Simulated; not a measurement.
Relaxations of different proposals for one formula. SbHF. Multiplicity 2 throughout.

Calculation: frozen-core CCSD(T)/def2-TZVP with def2 ECPs, unrestricted as run.

```
      start  first stationary point        final structure  point group  ΔE (kcal/mol)
-  --------  ----------------------  ---------------------  -----------  -------------
A  bent 150                 minimum  same bonds, bent, 93°           Cs            0.0
B  bent 120                 minimum  same bonds, bent, 93°           Cs            0.0
C    linear                 minimum  same bonds, bent, 93°           Cs            0.0
D   bent 90                 minimum  same bonds, bent, 93°           Cs            0.0
```

ΔE is the electronic energy of the final structure above the lowest one found. Bonds are judged by distance (1.2 times the sum of covalent radii, 1.32 for bridging hydrogen, 1.5 where pieces are held stiffly; atoms across a flat four-ring of two O, N, S or halogen bridges, and doubly bridged s-block atoms, are not joined). These are local relaxations, not a global search.
Frozen orbitals beyond the core potentials: 5. Spin–orbit coupling is left out, which matters for heavy atoms.
C: The run left the line of its start without a push: numerical noise or an electronic solution of lower symmetry bent it.
